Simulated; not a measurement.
Atom: lead atom, Pb (charge 0, triplet).

Property: ionisation energy (to the doublet state of charge +1; each state is the SCF solution reached for its spin), in eV. Correlated levels leave the core frozen unless marked. Open shells are spin-unrestricted. Spin-orbit coupling is left out. Frozen are the shells of the preceding noble gas and the d and f shells that filled before the atom's block. Past Kr the def2 sets carry scalar-relativistic core potentials. CBS marks a two-point X^-3 extrapolation of the correlation energy; Hartree-Fock from the larger set.

```csv
level,program,ionisation energy (eV)
SVWN5/def2-TZVPD,unnamed code,?
r2SCAN/def2-TZVPD,unnamed code,7.09
PBE0/def2-TZVPD,unnamed code,?
wB97X-V/def2-TZVPD,unnamed code,6.84
B2PLYP/def2-TZVPD,unnamed code,6.88
SCS-MP2/def2-QZVPPD,unnamed code,6.78
CCSD/def2-SVPD,unnamed code,?
CCSD/def2-TZVPPD,unnamed code,6.86
CCSD/def2-QZVPPD,unnamed code,6.88
"CCSD(T)/CBS(def2-TZVPPD,def2-QZVPPD)",unnamed code,6.92
```

Q: Some entries are withheld; supply them.

A: 
- SVWN5/def2-TZVPD, ionisation energy (eV): 7.16
- PBE0/def2-TZVPD, ionisation energy (eV): 7.01
- CCSD/def2-SVPD, ionisation energy (eV): 6.80

The program is a first-principles code.
